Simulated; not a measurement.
Reactions of C2H6BFO, SMILES `COCBF`.

Program: an electronic-structure code. Geometries: PBE0-D4/def2-TZVP. ΔE: electronic, gas phase. CCSD(T)/CBS is the MP2 limit (def2-TZVPP, def2-QZVPP) plus CCSD(T) − MP2 in def2-TZVPP, frozen cores. This one scheme is used for every species. For Ge, Se outer-core shells are correlated without core-valence functions, which leaves a few kJ/mol of doubt a bond. Scalar relativity is left out up to krypton. One conformer a species, not always the lowest.

```json
{"reaction": "`COCBF` + `C#[C][ZnH]` → `C#CBF` + `CO[CH2][ZnH]`", "MP2/CBS(def2) (kJ/mol)": "28", "CCSD(T)/CBS(def2) (kJ/mol)": "30"}
{"reaction": "`COCBF` + `CC[Se]C=N` → `CC[Se]BF` + `COCC=N`", "MP2/CBS(def2) (kJ/mol)": "-77", "CCSD(T)/CBS(def2) (kJ/mol)": "-78"}
{"reaction": "`COCBF` + `CC(=O)O` → `COCOC(C)=O` + `BF`", "MP2/CBS(def2) (kJ/mol)": "49", "CCSD(T)/CBS(def2) (kJ/mol)": "47"}
{"reaction": "`COCBF` + `CF` → `FBCF` + `COC`", "MP2/CBS(def2) (kJ/mol)": "0", "CCSD(T)/CBS(def2) (kJ/mol)": "-1"}
{"reaction": "`COCBF` + `C[Si](C)(C)F` → `C[Si](C)(F)BF` + `CCOC`", "MP2/CBS(def2) (kJ/mol)": "77", "CCSD(T)/CBS(def2) (kJ/mol)": "72"}
{"reaction": "`COCBF` + `C=C(N)C#N` → `C=C(N)BF` + `COCC#N`", "MP2/CBS(def2) (kJ/mol)": "-26", "CCSD(T)/CBS(def2) (kJ/mol)": "-27"}
{"reaction": "`COCBF` + `CN[SiH](C)N` → `C[SiH](N)BF` + `CNCOC`", "MP2/CBS(def2) (kJ/mol)": "139", "CCSD(T)/CBS(def2) (kJ/mol)": "131"}
{"reaction": "`COCBF` + `C[O][Ge][SH]` → `C[O][Ge][S]C` + `OCBF`", "MP2/CBS(def2) (kJ/mol)": "-45", "CCSD(T)/CBS(def2) (kJ/mol)": "-38"}
{"reaction": "`COCBF` + `C[SeH]` → `C[Se]BF` + `COC`", "MP2/CBS(def2) (kJ/mol)": "-87", "CCSD(T)/CBS(def2) (kJ/mol)": "-81"}
{"reaction": "`COCBF` + `B[SiH2]Cl` → `FB[SiH2]Cl` + `BCOC`", "MP2/CBS(def2) (kJ/mol)": "3", "CCSD(T)/CBS(def2) (kJ/mol)": "4"}
```

Largest T1 diagnostic: 0.016, for `C#[C][ZnH]`.

Wall-clock times of runs on species here (4 to 15 atoms): PBE0-D4/def2-TZVPP single point (30 runs), 0.3 to 5.5 s each on 2 to 4 threads, plus one NVIDIA H100 GPU for 2 of the runs; PBE0-D4/def2-TZVP vibrational analysis (20 runs), 2.1 s to 5.5 min each on 2 to 4 threads. They ran on various AMD EPYC, Arm Neoverse and Intel Xeon processors (where recorded). Some hosts and some GPUs were shared, so the times are rough. The program was a development build.
